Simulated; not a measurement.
Reaction (ligand exchange at the Si–C bond): `O[SiH](O)C#[C][GeH3]` + `CN[SiH2]F` → `CN([SiH2]F)[SiH](O)O` + `C#[C][GeH3]`

Isolated molecules relaxed with PBE0-D4/def2-TZVP; ΔE leaves out vibrations. CCSD(T)/CBS adds triple-zeta CCSD(T) − MP2 to the extrapolated MP2 energy (def2 sets, frozen cores). DFT in def2-TZVPP. For Ge outer-core shells are correlated without core-valence functions, which leaves a few kJ/mol of doubt a bond. Scalar relativity is left out up to krypton. Each species was taken in one conformer, which may not be the lowest.

```json
{"level": "PBE", "ΔE (eV)": "-0.17"}
{"level": "SCS-MP2/def2-TZVPP", "ΔE (eV)": "-0.29"}
```

Q: What does CCSD(T)/CBS give? (Estimate.)

A: The calculation gave: -0.32 eV. The listed levels differ from it by 0.15, 0.03 eV.

Largest T1 diagnostic among the species: 0.012.

The D4 term adds −0.12 eV with B3LYP and −0.06 eV with PBE0; it sums over pairs of atoms, weighted by their polarisabilities, and B3LYP, whose exchange is more repulsive, gets the larger term. From PBE to PBE0 (25 % exact exchange), in def2-TZVPP and without D4, ΔE moves by −0.04 eV.

B3LYP here is the variant with VWN-RPA as its local correlation; programs differ in this.

CCSD(T)/CBS has its own doubt, a few kJ/mol and more with outer-core shells, so smaller differences from it don't rank the levels.

Wall-clock times of runs on species here (7 to 15 atoms): PBE0-D4/def2-TZVPP single point (4 runs), 1.6 to 15 s each on 2 threads, plus one NVIDIA H100 GPU for 2 of the runs; PBE0-D4/def2-TZVP vibrational analysis (2 runs), 76 s to 3.2 min each on 2 threads. The processor was AMD EPYC 7R13 (where recorded). Some hosts and some GPUs were shared, so the times are rough. The program was a development build.
